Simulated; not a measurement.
Total energies of FeCpCl(CO)(phosphinine) (C₁₁H₁₀ClFeOP) from the program at PBE-D4/def2-SVP, gas phase (1 Eh = 27.2114 eV = 2625.5 kJ/mol). The reference geometry is relaxed at PBE-D4/def2-SVP.

```csv
state,geometry,energy (Eh)
charge 0 singlet,reference,-2563.86363
charge 1 doublet,reference,-2563.60659
charge -1 doublet,reference,-2563.87787
charge 0 triplet,relaxed at PBE-D4/def2-SVP,-2563.82943
```

**Question.** Work out the vertical ionisation energy to the doublet.

**Answer.** E(charge 1 doublet) − E(charge 0 singlet) = -2563.60659 − (-2563.86363) = 0.25704 Eh = 6.99 eV. For comparison, −ε of the highest occupied level is 4.58 eV at this level, 2.41 eV less.

**Question.** Work out the vertical electron affinity, to the doublet.

**Answer.** E(charge 0 singlet) − E(charge -1 doublet) = -2563.86363 − (-2563.87787) = 0.01424 Eh = 0.39 eV. The basis lacks diffuse functions, which makes affinities too small.

**Question.** Give the fundamental gap IE − EA, the Mulliken electronegativity (IE + EA)/2 and the hardness (IE − EA)/2.

**Answer.** From the values in Eh: IE − EA = 0.25704 − 0.01424 = 0.24280 Eh = 6.61 eV; (IE + EA)/2 = 3.69 eV; (IE − EA)/2 = 3.30 eV. The HOMO–LUMO gap of the same run is 2.04 eV, 4.57 eV smaller than the fundamental gap.

**Question.** Which of the charge 0 states is lowest, and how far above it are the others?

**Answer.** The singlet. triplet: -2563.82943 − (-2563.86363) = 0.03420 Eh = 89.8 kJ/mol. A quintet, which d6 allows, wasn't run and may lie lower.

At PBE-D4/def2-SVP the highest occupied level of the charge -1 doublet lies above zero (up to 1.83 eV). By energy differences its removal costs 0.39 eV (vertical, to the charge 0 singlet, at PBE-D4/def2-SVP); self-interaction error and the lack of diffuse functions both raise the level. At PBE-D4/def2-SVP the gap within one spin of the charge -1 doublet nearly closes, so an electron or hole may be smeared out by delocalisation error.

Time and hardware: 4 timed runs behind this (PBE-D4/def2-SVP single point; inputs of 25 atoms) took 10 to 26 s of wall time each, on 6 threads of Intel Xeon at 2.5 GHz. Launch command: `dft run in.yaml --threads 6 --pin off --events-out ev --progress --plain --max-ram 7833MiB`. The hosts were shared, and the program was a development build.
